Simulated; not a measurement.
Question: Excited configurations of neutral thorium: one electron is placed in a higher orbital outside [Rn] 6d1 7s2. The ground configuration is [Rn] 6d2 7s2. Calculated with a radial shooting solver on a logarithmic mesh with Libxc functionals: non-relativistic Kohn-Sham, r2SCAN, spin-unpolarised, spherical densities, point nucleus; meta-GGA in the generalised Kohn-Sham scheme; relativity is left out, which matters for an element this heavy. Excitation = E - E(ground); binding = E(ion) - E, where the ion is the core of charge +1; n* = 1/sqrt(2 binding) in atomic units, and the quantum defect is n - n*.

| outer orbital | excitation (eV) | binding (eV) | n* | quantum defect | eigenvalue (eV) | <r> (bohr) |
|---|---|---|---|---|---|---|
| 7p | 3.772 | 4.120 | 1.817 | 5.183 | -2.274 | 5.365 |
| 7d | 6.419 | 1.473 | 3.039 | 3.961 | -0.664 | 10.69 |
| 7f | 7.303 | 0.589 | 4.807 | 2.193 | -0.325 | 29.48 |

Estimate the row for 5f.

Answer: excitation (eV) -4.383; binding (eV) 12.275; n* 1.053; quantum defect 3.947; eigenvalue (eV) -6.823; <r> (bohr) 1.456. The Delta-SCF ionisation energy is 7.892 eV (NIST Atomic Spectra Database: 6.307 eV, measured). Self-interaction in the functional shifts the binding energies and quantum defects, so they are the method's values and not measured ones. Relativity is left out here, which matters for elements this heavy. Spin polarisation and multiplet splitting are left out, so open shells lie too high by an amount that depends on their filling. A negative excitation energy means that this level of theory puts the configuration below the NIST ground configuration.

Beside tabulated values, note that spin-unpolarised runs miss the spin-polarisation part of the exchange energy of open shells.

Time and hardware: 6 timed runs behind this took 0.16 to 1.1 s of wall time each (median 0.17 s), on one thread (processor not recorded).
